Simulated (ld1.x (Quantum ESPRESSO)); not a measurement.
Pseudopotential generation for uranium (U): TM, PBE, fully relativistic.

| Item | Value |
| --- | --- |
| Element | U |
| Generator | ld1.x (Quantum ESPRESSO) 7.5 |
| Type | norm-conserving Troullier–Martins (Kleinman–Bylander form) |
| Functional | PBE |
| Relativity | fully relativistic |
| Frozen core | [Xe] 4f14 5d10 6s2 |
| Valence charge | 12 |
| Reference configuration | 5f3 6p6 6d1 7s2 7p0 |
| Partial waves | 6p (bound): rc 2.20 bohr; 6d (bound): rc 2.75 bohr; 5f (bound): rc 1.70 bohr; 7s (bound): rc 2.70 bohr |
| Local potential | the s channel |
| Core correction | none |

Open shells are filled in proportion to 2j + 1 (rel_dist='average').

Poles of the logarithmic derivatives, all-electron (AE) and pseudo (PS). s: poles at -3.4, 2.7 (AE) and 0.7, 3.9 (PS) Ry. p1/2: poles at -2.0, 3.8 (AE) and -2.0 (PS) Ry. p3/2: poles at -1.2, 4.8 (AE) and -1.2 (PS) Ry. d3/2: poles at 0.9 (AE) and 0.9 (PS) Ry. d5/2: poles at 1.0 (AE) and 1.1 (PS) Ry. f5/2: poles at -0.1, 4.0 (AE) and -0.1 (PS) Ry. f7/2: poles at -0.1, 4.1 (AE) and -0.1 (PS) Ry. Test radius 3.00 bohr.

- Ghost test: no extra level below or beside the all-electron valence levels (p1/2, p3/2, d3/2, d5/2, f5/2, f7/2, s tested) (spherical-Bessel basis up to 400 Ry, 20 bohr box)
- Largest excitation error: -413 meV (all-electron minus pseudo) for 5f3 6p6 6d1 7s0 7p1, out of 7 test configurations

Run time: the calculation behind this needed 4 s on one thread (processor not recorded).
